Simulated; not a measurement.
Fr4+, configuration [Hg] 6p2.75 7s0.25 (fractional occupations, a model configuration). All-electron calculation, Dirac Kohn-Sham, Wu-Cohen GGA, spin-unpolarised, spherical densities, finite nucleus; open shells are shared between the two j in proportion to 2j + 1; Fermi nuclear charge, rms radius 5.6951 fm. Program: a radial shooting solver on a logarithmic mesh with Libxc functionals.

Normalised radial functions P(r) = r R(r) (large component), r in bohr:

r,6p3/2
0.001255,0.0014
0.001473,0.0019
0.001715,0.0026
0.002013,0.0034
0.002343,0.0045
0.00275,0.0060
0.003201,0.0078
0.003756,0.0104
0.004373,0.0134
0.005132,0.0176
0.005974,0.0226
0.007011,0.0292
0.008162,0.0370
0.009578,0.0469
0.01115,0.0582
0.01308,0.0719
0.01523,0.0866
0.01773,0.1024
0.02081,0.1191
0.02423,0.1335
0.02843,0.1447
0.0331,0.1486
0.03884,0.1420
0.04521,0.1221
0.05306,0.0842
0.06177,0.0318
0.07249,-0.0368
0.08439,-0.1065
0.09903,-0.1698
0.1153,-0.2034
0.1353,-0.1932
0.1575,-0.1310
0.1848,-0.0161
0.2152,0.1166
0.2525,0.2384
0.294,0.2925
0.345,0.2500
0.4016,0.1124
0.4675,-0.0873
0.5486,-0.2984
0.6387,-0.4273
0.7495,-0.4279
0.8726,-0.2830
1.024,-0.0092
1.192,0.3004
1.399,0.5950
1.629,0.7802
1.911,0.8385
2.225,0.7670
2.611,0.5983
3.039,0.4076
3.567,0.2317
4.152,0.1147
4.873,0.0447
5.673,0.0146
6.657,0.0034
7.75,0.0006
9.095,0.0001
10.59,0.0000

6p3/2: eigenvalue -46.573 eV, 4 radial nodes at r = 0.0667, 0.188, 0.439, 1.03 bohr, <r> = 2.05 bohr, 90 % of the charge inside 2.91 bohr.

The run behind this took 0.19 s of wall time on one thread (processor not recorded).
